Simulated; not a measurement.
Relaxations of different proposals for one formula. TaF4, drawn as [F][Ta]([F])([F])[F]. Multiplicity 2 throughout.

Atoms are numbered as in this geometry, which each start damages in one way:

```xyz
5

Ta     0.0025    -0.0005    -0.0002
F      0.5112     1.1662    -1.2923
F      0.1102    -1.2445     1.3147
F     -0.4355    -1.2599    -1.2326
F     -0.1885     1.3387     1.2104
```
Charge 0, spin multiplicity 2.

Level of theory: PBE/def2-TZVP with def2 ECPs, unrestricted.

```
                               start  first stationary point  final structure  point group  ΔE (kcal/mol)
-  ---------------------------------  ----------------------  ---------------  -----------  -------------
A     bond Ta1-F2 stretched by 0.5 A                 minimum       same bonds          D2d            0.0
B     bond Ta1-F3 stretched by 1.4 A                 minimum       same bonds          D2d            0.0
C     all coordinates scaled by 0.88                 minimum       same bonds          D2d            0.0
D  positions of Ta1 and F4 exchanged                 minimum       same bonds          D2d            0.0
```

ΔE is the electronic energy of the final structure above the lowest one found. Bonds are judged by distance (1.2 times the sum of covalent radii, 1.32 for bridging hydrogen, 1.5 where pieces are held stiffly; atoms across a flat four-ring of two O, N, S or halogen bridges, and doubly bridged s-block atoms, are not joined). An optimiser finds the nearest stationary point, so a lower structure may exist.
Spin–orbit coupling is left out, which matters for heavy atoms. The multiplicity was held at 2; other spin states were not compared, and one may lie lower.
